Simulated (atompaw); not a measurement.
**lithium: PAW (atompaw) pseudisation with PBE, non-relativistic reference atom.**

Li, PAW, made with atompaw 4.2.0.5 (PBE, non-relativistic). Core none, reference 1s2 2s1 2p0. Waves: 1s (bound); 2s (bound); 2p (bound, empty); 2p channel at 0.45 Ry. Local part: bessel scheme, radius 2.60 bohr. Core correction: none. Augmentation charge: besselshape compensation charge, radius 2.55 bohr; PAW radius 3.00 bohr; waves and projectors: bloechl.

All-electron outer shells of the reference configuration (PBE, non-relativistic, ld1.x):

```json
{"shell": "1s", "level (eV)": "-51.85", "outermost node (bohr)": "–", "outermost maximum (bohr)": "0.36"}
{"shell": "2s", "level (eV)": "-2.87", "outermost node (bohr)": "0.83", "outermost maximum (bohr)": "3.12"}
{"shell": "2p", "level (eV)": "-1.09", "outermost node (bohr)": "–", "outermost maximum (bohr)": "3.81"}
```

Results:

```
Cutoffs needed                                           : 12 Ry and 18 Ry (the cutoffs (Ry, on a coarse ladder) from which the occupation-weighted sum of valence levels, in a spherical-Bessel basis at the reference potential, stays within 10 and 1 mRy of its value at 400 Ry)
Ghost test                                               : no extra level below or beside the all-electron valence levels (s, p, d, f tested) (spherical-Bessel basis up to 400 Ry, 20 bohr box)
Lowest eigenvalue of the overlap operator                : 0.04 (p channel)
Overlap eigenvalues printed by atompaw (projector basis) : 0.135, 5.98, 6.43, 61.8
Share of each valence orbital outside the PAW sphere     : 1s 0 %, 2s 67 %, 2p 80 %
```

Generation and tests took about 0.34 s on one core of a shared server CPU.
